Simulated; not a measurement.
Fm35+, 65 electrons, occupied as [Kr] 4d10 4f14 5s2 5p3 (the NIST ground configuration). Calculated with a radial shooting solver on a logarithmic mesh with Libxc functionals: Dirac Kohn-Sham, PBE, spin-unpolarised, spherical densities, finite nucleus; open shells fill j = l - 1/2 first; Fermi nuclear charge, rms radius 5.89 fm (estimated from 0.836 A^(1/3) + 0.57 fm). Some entries of the table are withheld. Estimate them.

| orbital | occ. | eigenvalue (hartree) | r(max) (bohr) |
|---|---|---|---|
| 1s1/2 | 2 | -5265.243 | 0.006922 |
| 2s1/2 | 2 | -1049.405 | 0.04253 |
| 2p1/2 | 2 | -1017.903 | 0.02951 |
| 2p3/2 | 4 | -802.9504 | 0.03954 |
| 3s1/2 | 2 | -301.5983 | 0.1206 |
| 3p1/2 | 2 | -286.8757 | 0.1109 |
| 3p3/2 | 4 | -236.1001 | 0.1306 |
| 3d3/2 | 4 | (1) | (2) |
| 3d5/2 | 6 | (3) | (4) |
| 4s1/2 | 2 | -108.7670 | 0.2664 |
| 4p1/2 | 2 | -101.8771 | 0.2612 |
| 4p3/2 | 4 | -87.79437 | 0.2977 |
| 4d3/2 | 4 | -76.91602 | 0.2836 |
| 4d5/2 | 6 | -74.37422 | 0.2935 |
| 4f5/2 | 6 | -60.11495 | 0.2432 |
| 4f7/2 | 8 | -59.38851 | 0.2474 |
| 5s1/2 | 2 | -51.98909 | 0.5237 |
| 5p1/2 | 2 | -48.93839 | (5) |
| 5p3/2 | 1 | -44.33453 | (6) |

Answer. 
(1) 3d3/2 eigenvalue (hartree): -212.9574
(2) 3d3/2 r(max) (bohr): 0.09965
(3) 3d5/2 eigenvalue (hartree): -203.1775
(4) 3d5/2 r(max) (bohr): 0.1047
(5) 5p1/2 r(max) (bohr): 0.5299
(6) 5p3/2 r(max) (bohr): 0.5888

The run behind this needed 0.14 s of wall time on one thread (processor not recorded).
